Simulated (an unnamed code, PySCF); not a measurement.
Ga(F)(Me)2(OH2) (C2H8FGaO), SMILES O.[CH3][Ga]([CH3])[F] (of its parts, which are bonded in the computed structure), neutral, multiplicity 1. Atoms are numbered in the order given.

```xyz
13

Ga     0.0664     0.2284     0.0138
F      0.9439    -0.7926    -1.2240
C      0.6948    -0.1597     1.8332
H      1.0835    -1.1872     1.9042
H     -0.1064    -0.0307     2.5778
H      1.5131     0.5231     2.1103
C     -0.7780     1.7952    -0.7950
H     -1.4811     2.2859    -0.1055
H     -1.3238     1.4998    -1.7031
H     -0.0126     2.5324    -1.0830
O     -1.3204    -1.3993    -0.3431
H     -1.3244    -2.0495     0.3705
H     -0.6280    -1.7037    -0.9709
```

Geometry optimised at PBE0-D3(BJ)/def2-SVP.

Two levels are set side by side: PBE-D3(BJ)/def2-SVP (unnamed code) and PBE0-D3(BJ)/def2-SVP (unnamed code). Each level has its own optimised geometry; the coordinates shown are those of the second. Frequencies come from the Hessian of PySCF at each geometry. Differences are taken from unrounded values.

```csv
quantity,PBE0-D3(BJ),PBE-D3(BJ),PBE-D3(BJ) minus PBE0-D3(BJ)
mean bond length (Å),1.372,1.386,0.013
bond Ga1–F2 (Å),1.829,1.860,0.031
bond Ga1–C3 (Å),1.964,1.975,0.012
bond Ga1–C7 (Å),1.955,1.966,0.011
bond Ga1–O11 (Å),2.168,2.197,0.029
bond C3–H4 (Å),1.101,1.108,0.008
bond C3–H5 (Å),1.101,1.109,0.007
bond C3–H6 (Å),1.101,1.109,0.008
bond C7–H8 (Å),1.100,1.108,0.008
bond C7–H9 (Å),1.100,1.108,0.008
bond C7–H10 (Å),1.101,1.109,0.008
bond O11–H12 (Å),0.965,0.977,0.012
bond O11–H13 (Å),0.983,1.004,0.021
highest harmonic wavenumber (cm⁻¹),3895,3721,-173
mean harmonic wavenumber (cm⁻¹),1321,1279,-42
zero-point energy (kcal/mol),62.33,60.36,-1.97
```

Exact exchange shortens and stiffens bonds; PBE has none. Differences between two approximate levels are no errors against the true value.
